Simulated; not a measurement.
F2+, configuration [He] 2s2 2p3 (the NIST ground configuration). Method: non-relativistic Kohn-Sham, PBE, spin-polarised, spherical densities, point nucleus; open shells are filled with parallel spins first; computed with a radial shooting solver on a logarithmic mesh with Libxc functionals.

Local quantities along the radius. ELF = 1/(1 + alpha^2) is the electron localisation function; alpha = (tau - tau_W)/tau_unif compares the Pauli kinetic energy density with that of the uniform gas (summed over spins); -r V(r) is the screened charge that the Kohn-Sham potential of spin up presents (atomic units); s = |grad rho|/(2 (3 pi^2)^(1/3) rho^(4/3)) is the reduced gradient.

r (bohr)    ELF     alpha  -r V(r)       s
0.005566  1.000  0.003416    8.935  0.3924
0.006853  1.000  0.003524    8.912  0.3954
0.00837   1.000  0.003657    8.885  0.3989
0.01031   1.000  0.003834    8.851  0.4034
0.01259   1.000  0.004054    8.811  0.4089
0.0155    1.000  0.004355    8.759  0.4159
0.01893   1.000  0.004740    8.697  0.4242
0.0233    1.000  0.005285    8.619  0.4351
0.02846   1.000  0.006011    8.527  0.4483
0.03505   1.000  0.007091    8.411  0.4655
0.0428    1.000  0.008629    8.276  0.4866
0.0527    1.000   0.01110    8.108  0.5147
0.06437   1.000   0.01497    7.918  0.5497
0.07925   1.000   0.02198    7.689  0.5973
0.0968    0.999   0.03460    7.437  0.6576
0.1192    0.996   0.06161    7.142  0.7411
0.1456    0.986    0.1204    6.829  0.8468
0.1792    0.931    0.2732    6.475  0.9838
0.2189    0.703    0.6502    6.109   1.115
0.2695    0.310     1.493    5.699   1.138
0.3292    0.161     2.283    5.270  0.8746
0.4053    0.227     1.843    4.887  0.4688
0.499     0.535    0.9325    4.521  0.3276
0.6095    0.791    0.5144    4.136  0.3987
0.7504    0.879    0.3706    3.740  0.5533
0.9166    0.895    0.3423    3.389  0.7544
1.128     0.872    0.3823    3.070   1.055
1.378     0.796    0.5070    2.803   1.516
1.697     0.595    0.8248    2.592   2.352
2.073     0.278     1.613    2.493   3.903
2.552     0.056     4.125    2.402   7.445
3.117     0.006     13.37    2.260   15.92

On this mesh the ELF has minima near r = 0.33 bohr, which separate the shells, and maxima near 0.92 (0.90).

Timing: the calculation behind this took 0.09 s (wall time) on one thread (processor not recorded).
